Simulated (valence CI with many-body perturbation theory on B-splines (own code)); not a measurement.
**Ladder of approximations for Bh2+**

Computed by configuration interaction combined with many-body perturbation theory (CI+MBPT): five valence electrons over a frozen Dirac-Fock core [Rn] 5f14, a basis of 7 s, 7 p, 8 d, 6 f, 4 g, 1 h functions for each j, with the one-electron correlation potential Σ1 (screened to all orders), the two-electron term Σ2, the three-electron term Σ3, Breit, model QED; selected single and double excitations, second order for the rest, scaled by the run's own slope (own B-spline code, finite nucleus).

No measured spectrum was set against this ion. As an estimate, terms of the open shell hold to 2 to 4 % of their energy, and close levels can change places; different configurations can be misplaced against each other by 1,000 to 8,000 cm⁻¹. Core correlation moves these levels by up to 8500 cm⁻¹, and in measured spectra 5 to 20 % of such shifts remained as error; rates that hang on mixing are uncertain with them. Among the levels kept, up to 1300 cm⁻¹ of a level comes from second order outside the variational space, and about a tenth of that is noise between levels of different J, which matters for small intervals.

Each rung adds one term. CI alone is the Dirac-Coulomb CI over the frozen core; QED comes last and gives the full result, which names the levels. Energies are above (6d3/2^4 7s) J=1/2 on the same rung, in eV. A blank means that the level has no clear partner on that rung.

Levels are named by their leading jj configuration (3d3/2^4 stands for four electrons in 3d with j = 3/2), which in mixed levels can hold well under half, so a name can repeat and another be missing. Letters in brackets count levels of one name in rising energy.

```csv
Level,CI alone,+ Σ1,+ Σ2,+ Σ3,+ Breit,Full
(6d3/2^3 6d5/2 7s) J=3/2 [a],,,0.8086,0.8097,0.8033,0.8135
(6d3/2^3 7s^2) J=3/2,,,0.9325,0.9272,0.9390,0.9769
(6d3/2^3 6d5/2 7s) J=5/2 [a],,1.388,1.474,1.472,1.450,1.456
(6d3/2^3 6d5/2 7s) J=7/2 [a],1.462,1.774,1.848,1.843,1.818,1.825
(6d3/2^4 6d5/2) J=5/2,,,1.951,1.940,1.920,1.917
(6d3/2^2 6d5/2^2 7s) J=1/2 [a],1.501,1.820,1.983,1.978,1.961,1.973
(6d3/2^3 6d5/2 7s) J=9/2,1.650,1.948,2.042,2.033,2.010,2.016
(6d3/2^2 6d5/2 7s^2) J=3/2,1.527,1.912,2.231,2.233,2.219,2.244
(6d3/2^2 6d5/2 7s^2) J=5/2,,,2.283,2.264,2.246,2.264
(6d3/2^3 6d5/2 7s) J=7/2 [b],2.404,2.694,2.772,2.752,2.734,2.737
(6d3/2^3 6d5/2 7s) J=7/2 [c],1.829,2.258,2.778,2.768,2.760,2.802
(6d3/2^3 6d5/2 7s) J=5/2 [b],,2.874,2.885,2.866,2.838,2.827
(6d3/2^3 6d5/2 7s) J=1/2,2.522,2.812,3.016,2.987,2.969,2.976
(6d3/2^3 6d5/2 7s) J=3/2 [b],,2.903,3.070,3.046,3.028,3.034
(6d3/2^2 6d5/2 7s^2) J=9/2,2.092,2.519,3.102,3.084,3.081,3.125
(6d3/2^3 6d5/2^2) J=5/2 [a],,,3.219,3.207,3.176,3.167
(6d3/2^2 6d5/2^2 7s) J=9/2 [a],2.826,3.226,3.336,3.316,3.285,3.294
(6d3/2^2 6d5/2^2 7s) J=7/2 [a],,3.245,3.395,3.383,3.354,3.359
(6d3/2^2 6d5/2^3) J=5/2,,,3.531,3.499,3.456,3.452
(6d3/2^2 6d5/2^2 7s) J=11/2 [a],3.402,3.807,3.907,3.882,3.846,3.847
(6d3/2 6d5/2^2 7s^2) J=3/2,,3.499,3.876,3.865,3.845,3.870
(6d3/2^2 6d5/2 7s^2) J=1/2,3.002,3.416,3.902,3.882,3.874,3.907
(6d3/2^2 6d5/2^2 7s) J=9/2 [b],,3.752,3.979,3.960,3.924,3.929
(6d3/2^2 6d5/2^2 7s) J=5/2 [a],,3.935,4.001,3.982,3.947,3.950
(6d3/2^2 6d5/2^2 7s) J=5/2 [b],,3.806,4.019,3.997,3.970,3.986
(6d3/2^2 6d5/2^2 7s) J=7/2 [b],,,4.112,4.086,4.052,4.056
(6d3/2^2 6d5/2^2 7s) J=1/2 [b],3.631,4.046,4.163,4.134,4.098,4.096
(6d3/2^2 6d5/2^2 7s) J=7/2 [c],,4.361,4.299,4.271,4.230,4.223
(6d3/2^2 6d5/2^2 7s) J=13/2,3.743,4.178,4.348,4.316,4.280,4.287
(6d3/2^2 6d5/2^2 7s) J=3/2 [a],3.745,4.166,4.344,4.314,4.281,4.287
(6d3/2 6d5/2^2 7s^2) J=7/2,,,4.453,4.435,4.411,4.444
```

Question: How does the ionisation energy move along the ladder, and which term matters most?

Answer: CI alone 25.853, + Σ1 26.729, + Σ2 26.710, + Σ3 26.642, + Breit 26.623, + QED 26.583 eV. The largest step is Σ1, 0.877 eV. NIST lists 26.7 ± 0.5 eV (semi-empirical).

The run behind this took 14 min (wall time) on one thread of Intel Xeon at 2.3 GHz. The host was shared with other jobs.
